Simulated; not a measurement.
The cluster Ti2C2. Total charge 0; singlet. Geometry PBE0-D4/def2-SVP; atoms count from 1.

```xyz
4

Ti   -2.3182   -0.3708    0.3052
Ti   -0.4786   -0.0768    0.0626
C     1.3800   -0.1089   -0.7314
C     1.4168    0.5566    0.3637
```

The restricted singlet is unstable towards broken spin symmetry at other levels; at PBE0-D4/def2-TZVP this wasn't settled. At PBE0-D4/def2-TZVP a quintet of charge 0 lies 2.56 eV below the restricted singlet, each at its own geometry. The structure comes from a short search, and lower isomers may exist.

Question: Estimate the Mulliken populations from the PBE0/def2-TZVP orbitals of the program.

Answer: 
| atom | charge (e) | d electrons |
| --- | --- | --- |
| Ti1 | 0.22 | 2.77 |
| Ti2 | 0.35 | 2.47 |
| C3 | -0.29 | – |
| C4 | -0.29 | – |
Mulliken values depend strongly on the basis.

Question: And the Mayer bond orders between heavy atoms (over 0.3)?

Answer: Ti1–Ti2 2.82 (1.88 Å); Ti2–C3 1.00 (2.02 Å); Ti2–C4 1.00 (2.02 Å); C3–C4 2.09 (1.28 Å).
